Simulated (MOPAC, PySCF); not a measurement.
[Ag(C2H4)(OH)], neutral singlet in the gas phase. 

Z-matrix (Å, degrees):
```
Ag
O 1 1.9642
H 2 0.9680 1 109.46
C 1 2.1927 2 161.39 3 99.85
C 4 1.3786 1 71.68 2 169.69
H 4 1.0954 5 121.13 1 -97.03
H 5 1.0954 4 121.13 6 0.01
H 4 1.0956 6 116.35 5 167.06
H 5 1.0956 7 116.35 4 -167.10
```
Charge 0, multiplicity 1.

All levels are single points at this geometry (r2SCAN-D4/def2-SVP); Pople sets use spherical d functions. Orbital energies aren't observables, and empty levels follow the basis.

BP86/6-31G* (LANL2DZ on Ag) in PySCF gives gap (eV) = 2.85.

Q: Estimate the gap (eV) from each of these levels: B3LYP-D3(BJ)/def2-TZVP in PySCF; PBE-D3(BJ)/def2-TZVP in PySCF; TPSSh-D3(BJ)/def2-TZVP in PySCF; B3LYP/6-311+G** (LANL2DZ on Ag) in PySCF; B3LYP/6-31G* (LANL2DZ on Ag) in PySCF; B3LYP/LANL2DZ in PySCF; M06-2X/6-31G* (LANL2DZ on Ag) in PySCF; PBE/6-31G* (LANL2DZ on Ag) in PySCF; SVWN5/6-31G* (LANL2DZ on Ag) in PySCF; HF/6-31G* (LANL2DZ on Ag) in PySCF; PM6 in MOPAC; PM7 in MOPAC.

A: 
| level | gap (eV) |
|---|---|
| B3LYP-D3(BJ)/def2-TZVP in PySCF | 4.64 |
| PBE-D3(BJ)/def2-TZVP in PySCF | 3.01 |
| TPSSh-D3(BJ)/def2-TZVP in PySCF | 3.96 |
| B3LYP/6-311+G** (LANL2DZ on Ag) in PySCF | 4.44 |
| B3LYP/6-31G* (LANL2DZ on Ag) in PySCF | 4.44 |
| B3LYP/LANL2DZ in PySCF | 4.32 |
| M06-2X/6-31G* (LANL2DZ on Ag) in PySCF | 6.96 |
| PBE/6-31G* (LANL2DZ on Ag) in PySCF | 2.84 |
| SVWN5/6-31G* (LANL2DZ on Ag) in PySCF | 2.87 |
| HF/6-31G* (LANL2DZ on Ag) in PySCF | 11.07 |
| PM6 in MOPAC | 6.04 |
| PM7 in MOPAC | 7.97 |
